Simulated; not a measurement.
Reaction (formal exchange of groups at a B–F bond): `FB(F)O[SiH3]` + CH₃OH → `OCB(F)O[SiH3]` + H–F

Program: an electronic-structure code. Geometries: PBE0-D4/def2-TZVP. ΔE: electronic, gas phase. CBS: MP2 limit from def2 TZ/QZ plus the TZ coupled-cluster correction, frozen cores. This one scheme is used for every species. Functionals use def2-TZVPP. B3LYP here is the variant with VWN-RPA as its local correlation; programs differ in this. One conformer a species, not always the lowest.

```csv
level,ΔE (kcal/mol),difference from CCSD(T)/CBS
r2SCAN-D4,32.6,2.0
PBE0-D4,30.6,0.0
B3LYP-D4,32.1,1.5
ωB97M-V,31.3,0.7
B2PLYP,33.5,2.9
r2SCAN,33.0,2.4
B3LYP,34.4,3.8
HF/def2-TZVPP,38.5,7.9
MP2/def2-TZVPP,31.2,0.6
SCS-MP2/def2-TZVPP,32.6,2.0
CCSD(T)/def2-TZVPP,31.6,1.0
HF/def2-QZVPP,38.7,8.1
SCS-MP2/def2-QZVPP,32.2,1.6
HF/CBS(def2),38.7,8.1
MP2/CBS(def2),30.2,-0.4
CCSD/CBS(def2),31.4,0.8
CCSD(T)/CBS,30.6,0
```

Largest T1 diagnostic among the species: 0.012.

In def2-TZVPP, CCSD(T) changes the Hartree–Fock value by −6.8 kcal/mol (the triples alone add −0.8 kcal/mol) and MP2 changes it by −7.2 kcal/mol. The D4 term adds −2.4 kcal/mol with B3LYP and −1.3 kcal/mol with PBE0; it sums over pairs of atoms, weighted by their polarisabilities, and B3LYP, whose exchange is more repulsive, gets the larger term.

CCSD(T)/CBS has its own doubt, a few kJ/mol and more with outer-core shells, so smaller differences from it don't rank the levels.

Wall-clock times of runs on species here (2 to 12 atoms): PBE0-D4/def2-TZVPP single point (4 runs), 0.15 to 3.5 s each; PBE0-D4/def2-TZVP relaxation (4 runs), 0.76 s to 3.3 min each. They ran on 2 to 4 threads of Arm Neoverse V1 (where recorded). Some hosts were shared with other jobs. The program was a development build.
